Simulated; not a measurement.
The numbers below are computed, except where a source is named.
Au3+, configuration [Xe] 4f14 5d8.

Level of theory: scalar-relativistic Kohn-Sham, SCAN, spin-unpolarised, spherical densities, finite nucleus; meta-GGA in the generalised Kohn-Sham scheme; Fermi nuclear charge, rms radius 5.4371 fm (a radial shooting solver on a logarithmic mesh with Libxc functionals).

Energy parts (hartree):
| part | energy |
|---|---|
| total | -19008.1125 |
| kinetic | 21257.5245 |
| electron-nucleus | -47187.4850 |
| Hartree | 7284.3719 |
| exchange-correlation | -362.5239 |

Orbitals (lengths in bohr, moments of r in powers of bohr; <r^-3> diverges for s and p1/2):
| orbital | occ. | eigenvalue (hartree) | <1/r> | <r^4> | <r^2> | <r^-3> |
|---|---|---|---|---|---|---|
| 1s | 2 | -2972.182 | 95.71 | 4.252e-07 | 0.0003934 | - |
| 2s | 2 | -526.5805 | 22.47 | 0.00006223 | 0.005991 | - |
| 2p | 6 | -455.3553 | 19.98 | 0.00005056 | 0.005046 | 25500 |
| 3s | 2 | -125.7850 | 8.335 | 0.002245 | 0.03859 | - |
| 3p | 6 | -105.0057 | 7.597 | 0.002473 | 0.03971 | 5837 |
| 3d | 10 | -82.74531 | 7.141 | 0.001909 | 0.03296 | 723.0 |
| 4s | 2 | -28.58787 | 3.564 | 0.05029 | 0.1867 | - |
| 4p | 6 | -21.74321 | 3.222 | 0.06721 | 0.2132 | 1401 |
| 4d | 10 | -13.48936 | 2.887 | 0.09344 | 0.2426 | 152.3 |
| 5s | 2 | -5.39746 | 1.458 | 1.340 | 0.9619 | - |
| 4f | 14 | -4.36321 | 2.463 | 0.1859 | 0.3008 | 29.38 |
| 5p | 6 | -3.57629 | 1.246 | 2.426 | 1.273 | 237.9 |
| 5d | 8 | -1.50020 | 0.9105 | 9.277 | 2.357 | 15.91 |

The highest occupied level is 5d at -40.822 eV. Summed over all electrons, <r^2> = 37.40 bohr^2, which gives a Langevin (diamagnetic) susceptibility term of -29.6 x 10^-6 cm^3/mol. For comparison, the ionisation energy in NIST's Atomic Spectra Database is 45 eV (theoretical). In exact Kohn-Sham theory the highest level is minus the ionisation energy, but local and semilocal functionals leave it too shallow, through self-interaction and a potential that decays too fast; potentials with the right tail come closer.

Beside tabulated values, note that spin-unpolarised runs miss the spin-polarisation part of the exchange energy of open shells.

Empty levels of this run are not shown, since the potential may be unsettled where no density lies.

The calculation behind this took 0.19 s of wall time on one thread (processor not recorded).
